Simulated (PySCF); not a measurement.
Someone meant to run CASSCF(8,9)/cc-pVDZ (PySCF) on Cu, charge +1, singlet.

PySCF was given this input:
```python
from pyscf import gto, scf, mcscf
import numpy

mol = gto.M(
    atom='''
Cu    0.000000    0.000000    0.000000
''',
    basis='cc-pvdz',
    charge=1,
    spin=0,
    verbose=4,
)

mf = scf.RHF(mol)
mf.kernel()
mc = mcscf.CASSCF(mf, 44, 8)
mc.fix_spin_(ss=0.0)
mc.kernel()
occ = numpy.linalg.eigvalsh(mc.fcisolver.make_rdm1(mc.ci, mc.ncas, mc.nelecas))[::-1]
ss = mc.fcisolver.spin_square(mc.ci, mc.ncas, mc.nelecas)[0]
print('natural occupations', occ.round(4), ' <S^2>', round(ss, 4))
```

Output, abridged:

```
number of NR pGTOs = 122
number of NR cGTOs = 43
basis = cc-pvdz
ecp = {}

******** <class 'pyscf.scf.hf.RHF'> ********
method = RHF
initial guess = minao
damping factor = 0
level_shift factor = 0
DIIS = <class 'pyscf.scf.diis.CDIIS'>
diis_start_cycle = 1
diis_space = 8
diis_damp = 0
SCF conv_tol = 1e-09
SCF conv_tol_grad = None
SCF max_cycles = 50
direct_scf = True
direct_scf_tol = 1e-13
Set gradient conv threshold to 3.16228e-05
Initial guess from minao.
init E= -1638.53470240887
  HOMO = -0.381039858817275  LUMO = -0.095630008250482  gap/eV = 7.76640
cycle= 1 E= -1638.67225277859  delta_E= -0.138  |g|= 0.764  |ddm|= 0.865
  HOMO = -0.995093904480956  LUMO = -0.253050569075922  gap/eV = 20.19203
cycle= 2 E= -1638.65309229953  delta_E= 0.0192  |g|=    1  |ddm|= 0.738
  HOMO = -0.828722757968785  LUMO = -0.23760128425287  gap/eV = 16.08523
cycle= 3 E= -1638.72561895808  delta_E= -0.0725  |g|= 0.0647  |ddm|= 0.436
  HOMO = -0.809366536410814  LUMO = -0.233410964453536  gap/eV = 15.67255
cycle= 4 E= -1638.72590167145  delta_E= -0.000283  |g|= 0.00307  |ddm|= 0.0375
  HOMO = -0.8086050414688  LUMO = -0.233285002782172  gap/eV = 15.65526
cycle= 5 E= -1638.72590234801  delta_E= -6.77e-07  |g|= 0.00012  |ddm|= 0.00324
  HOMO = -0.808612525990386  LUMO = -0.233287428988509  gap/eV = 15.65539
cycle= 6 E= -1638.72590234954  delta_E= -1.53e-09  |g|= 6.68e-06  |ddm|= 0.000183
  HOMO = -0.808614981163291  LUMO = -0.233287763340489  gap/eV = 15.65545
cycle= 7 E= -1638.72590234955  delta_E= -5.91e-12  |g|= 7.64e-08  |ddm|= 4.84e-06
  HOMO = -0.80861501448242  LUMO = -0.233287767296493  gap/eV = 15.65545
Extra cycle  E= -1638.72590234954  delta_E= 3.18e-12  |g|= 8.96e-08  |ddm|= 1.04e-07
converged SCF energy = -1638.72590234954
Traceback (most recent call last):
  File "input.py", line 18, in <module>
    mc.kernel()
  File "site-packages/pyscf/mcscf/mc1step.py", line 870, in kernel
  File "site-packages/pyscf/mcscf/casci.py", line 878, in check_sanity
AssertionError
```

Q: What went wrong, and how is it mended?

A: The active space reaches past the basis. The run stops with an error: `AssertionError`. Mend: 9 orbitals.
```diff
 mf.kernel()
-mc = mcscf.CASSCF(mf, 44, 8)
+mc = mcscf.CASSCF(mf, 9, 8)
 mc.fix_spin_(ss=0.0)
```
The mended run converges to -1638.87725 Eh. With 8 active electrons, only four of the five degenerate 3d orbitals of Cu+ (3d¹⁰) are correlated, so this energy belongs to a solution that breaks the ion's spherical symmetry; a balanced active space would hold the whole 3d shell.
